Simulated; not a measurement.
System: KOH, net charge 0, singlet state. SMILES: [OH][K]
Geometry: optimised at B3LYP-D3(BJ)/def2-TZVP.

Wanted: vertical triplet-singlet gap, E(triplet) - E(singlet), in eV. Terms: LANL2DZ with its own core potentials from Na on; no spin-orbit coupling; each state is the SCF solution reached for its charge and spin; 6-31G* and kin with 6d, 5d where marked; UHF or UKS for open shells; non-relativistic; no dispersion term unless named. Ab initio and DFT rows: single points at B3LYP-D3(BJ) geometries. Levels can end on unlike triplets.

```csv
species,coefficient,"E at B3LYP/6-31G* with LANL2DZ past Ar, Eh","E at wB97X-V/def2-TZVPD, Eh"
"charge 0, triplet",+1,-103.84553,-675.54718
"charge 0, singlet",-1,-103.94339,-675.69236
```

 1 Eh = 27.2114 eV.

Task: Work the quantity out at each level.

Result: 
- B3LYP/6-31G* with LANL2DZ past Ar: the sum of coefficient times E is 0.09786 Eh, or 2.663 eV. Result: 2.66 eV.
- wB97X-V/def2-TZVPD: the sum of coefficient times E is 0.14518 Eh, or 3.951 eV. Result: 3.95 eV.
